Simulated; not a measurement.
The rhodium ion Rh2+, configuration [Kr] 4d7 (the NIST ground configuration).

Calculated with a radial shooting solver on a logarithmic mesh with Libxc functionals: Dirac Kohn-Sham, PBE, spin-unpolarised, spherical densities, point nucleus; open shells fill j = l - 1/2 first.

Energy parts (eV):
total: -130180.759
kinetic: 135723.791
electron-nucleus: -314280.547
Hartree: 52136.950
exchange-correlation: -3760.953

Orbitals (lengths in bohr, moments of r in powers of bohr; r(max) is where P^2 peaks):
[
 {"orbital": "1s1/2", "occ.": "2", "eigenvalue (eV)": "-23047.43", "r(max)": "0.02117", "small-component weight": "2.71e-02"},
 {"orbital": "2s1/2", "occ.": "2", "eigenvalue (eV)": "-3358.517", "r(max)": "0.1199", "small-component weight": "5.62e-03"},
 {"orbital": "2p1/2", "occ.": "2", "eigenvalue (eV)": "-3111.024", "r(max)": "0.09294", "small-component weight": "5.63e-03"},
 {"orbital": "2p3/2", "occ.": "4", "eigenvalue (eV)": "-2966.406", "r(max)": "0.09702", "small-component weight": "5.42e-03"},
 {"orbital": "3s1/2", "occ.": "2", "eigenvalue (eV)": "-617.4711", "r(max)": "0.3516", "small-component weight": "1.55e-03"},
 {"orbital": "3p1/2", "occ.": "2", "eigenvalue (eV)": "-520.6245", "r(max)": "0.3383", "small-component weight": "1.50e-03"},
 {"orbital": "3p3/2", "occ.": "4", "eigenvalue (eV)": "-495.7443", "r(max)": "0.3479", "small-component weight": "1.44e-03"},
 {"orbital": "3d3/2", "occ.": "4", "eigenvalue (eV)": "-324.3409", "r(max)": "0.2898", "small-component weight": "1.33e-03"},
 {"orbital": "3d5/2", "occ.": "6", "eigenvalue (eV)": "-319.4344", "r(max)": "0.2926", "small-component weight": "1.31e-03"},
 {"orbital": "4s1/2", "occ.": "2", "eigenvalue (eV)": "-103.3215", "r(max)": "0.8814", "small-component weight": "3.79e-04"},
 {"orbital": "4p1/2", "occ.": "2", "eigenvalue (eV)": "-73.8438", "r(max)": "0.9270", "small-component weight": "3.26e-04"},
 {"orbital": "4p3/2", "occ.": "4", "eigenvalue (eV)": "-69.9084", "r(max)": "0.9515", "small-component weight": "3.11e-04"},
 {"orbital": "4d3/2", "occ.": "4", "eigenvalue (eV)": "-25.9524", "r(max)": "1.124", "small-component weight": "1.85e-04"},
 {"orbital": "4d5/2", "occ.": "3", "eigenvalue (eV)": "-25.5076", "r(max)": "1.135", "small-component weight": "1.81e-04"},
 {"orbital": "5s1/2", "occ.": "0", "eigenvalue (eV)": "-19.6542", "r(max)": "2.353", "small-component weight": "5.81e-05"},
 {"orbital": "5p1/2", "occ.": "0", "eigenvalue (eV)": "-14.0311", "r(max)": "2.780", "small-component weight": "4.14e-05"},
 {"orbital": "5p3/2", "occ.": "0", "eigenvalue (eV)": "-13.6508", "r(max)": "2.855", "small-component weight": "3.98e-05"}
]

The highest occupied level is 4d5/2 at -25.508 eV. For comparison, the ionisation energy in NIST's Atomic Spectra Database is 31.060 eV (semi-empirical). In exact Kohn-Sham theory the highest level is minus the ionisation energy, but local and semilocal functionals leave it too shallow, through self-interaction and a potential that decays too fast; potentials with the right tail come closer.

Beside tabulated values, note that spin-unpolarised runs miss the spin-polarisation part of the exchange energy of open shells.

Run time: the run behind this took 0.12 s of wall time on one thread (processor not recorded).
